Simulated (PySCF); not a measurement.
N-methylbut-3-yn-1-amine (C5H9N), SMILES C#CCCNC.

Coordinates come from a B3LYP-D3(BJ)/def2-SVP optimisation. The values are those of a single conformer.

Two levels are set side by side: TDDFT-PBE/def2-SVPD (PySCF) and TDDFT-PBE0/def2-SVPD (PySCF). Vertical, same geometry. The lowest singlet is HOMO→LUMO 100 % with PBE and HOMO→LUMO 93 % with the other functional; states are paired by order. Differences are taken from unrounded values.

```tsv
quantity	TDDFT-PBE0
lowest singlet excitation (eV)	5.95
lowest triplet excitation (TDA) (eV)	5.28
```

Problem. What does TDDFT-PBE give, and how far is it from TDDFT-PBE0? (An estimate is asked for; the answer gives what the named calculation found.)

Solution. 
```
quantity                              TDDFT-PBE  TDDFT-PBE minus TDDFT-PBE0
------------------------------------  ---------  --------------------------
lowest singlet excitation (eV)             5.09                       -0.87
lowest triplet excitation (TDA) (eV)       4.96                       -0.32
```

Functionals without exact exchange tend to place singlet excitations lower, as here. Differences between two approximate levels are no errors against the true value.

Rough cost on one machine, each run with all the roots and properties that it gave: TDDFT-PBE0 against TDDFT-PBE about 3 times.
